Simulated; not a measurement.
Someone meant to run WB97X/cc-pVDZ on H$_{3}$Al, charge +1, doublet, geometry from GFN2-xTB (such geometries of metal compounds can be far from the true shape) (a state made from the parent by changing its charge; the spin is typed, not shown lowest).

The input:
Input:
```yaml
crystal:
  periodic: [false, false, false]
  atoms:
    - {symbol: Al, position_ang: [0.00000000, -0.00000000, 0.00000000]}
    - {symbol: H, position_ang: [0.66355791, -0.46988042, 1.38189317]}
    - {symbol: H, position_ang: [-0.28462750, 1.55554747, -0.26454621]}
    - {symbol: H, position_ang: [-0.37893041, -1.08566705, -1.11734696]}
basis:
  gaussian:
    orbitals: cc-pVDZ
hamiltonian:
  xc: {name: wB97X}
total_charge: 1
magnetization: {spin_polarized: true, initial_magnetization: 1}
scf: {max_iter: 200}
```

The log (banner, timings and long lists left out):

```
Error: invalid value for `basis.gaussian`: such a run doesn't read scf.max_iter; remove what it names
```

Task: What went wrong, and how is it mended?

Result: A plane-wave key was typed in a Gaussian-basis run. The program stops before any SCF cycle: `Error: invalid value for 'basis.gaussian': such a run doesn't read scf.max_iter; remove what it names`. Mend: drop it.
```diff
 magnetization: {spin_polarized: true, initial_magnetization: 1}
-scf: {max_iter: 200}
```
The mended run converges to -243.76456 Eh.
